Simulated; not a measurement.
Values are calculated unless marked as measured or tabulated.
Polarisability of the dubnium ion Db3+, [Rn] 5f14 6d2, at imaginary frequency. Code: a radial shooting solver on a logarithmic mesh with Libxc functionals. Model: scalar-relativistic Kohn-Sham, LB94 model potential, spin-polarised, spherical densities, finite nucleus; open shells are filled with parallel spins first (spin-orbit coupling, left out, can overturn this in heavy ions); Fermi nuclear charge, rms radius 5.96 fm (estimated from 0.836 A^(1/3) + 0.57 fm). Response by self-consistent Sternheimer equations with the Hartree and adiabatic LDA kernel, the relativistic mass of each level held fixed and spin-orbit coupling left out.

| w (hartree) | alpha1(iw) (bohr^3) |
|---|---|
| 0.00266 | 9.251 |
| 0.0143 | 9.245 |
| 0.0360 | 9.212 |
| 0.0697 | 9.110 |
| 0.118 | 8.869 |
| 0.186 | 8.412 |
| 0.280 | 7.699 |
| 0.413 | 6.768 |
| 0.605 | 5.698 |
| 0.892 | 4.547 |
| 1.35 | 3.360 |
| 2.12 | 2.215 |
| 3.59 | 1.232 |
| 6.94 | 0.5125 |
| 17.5 | 0.1197 |

Static values: alpha1 = 9.251 bohr^3 (1.371 angstrom^3; uncoupled 14.90). C6 = 60.00, triple-dipole C9 = 354.3 atomic units. One-pole (London) frequency 4 C6 / (3 alpha1^2) = 0.935 hartree, against 1.282 for minus the highest occupied eigenvalue.

The run behind this needed 2.4 s on one thread (processor not recorded).
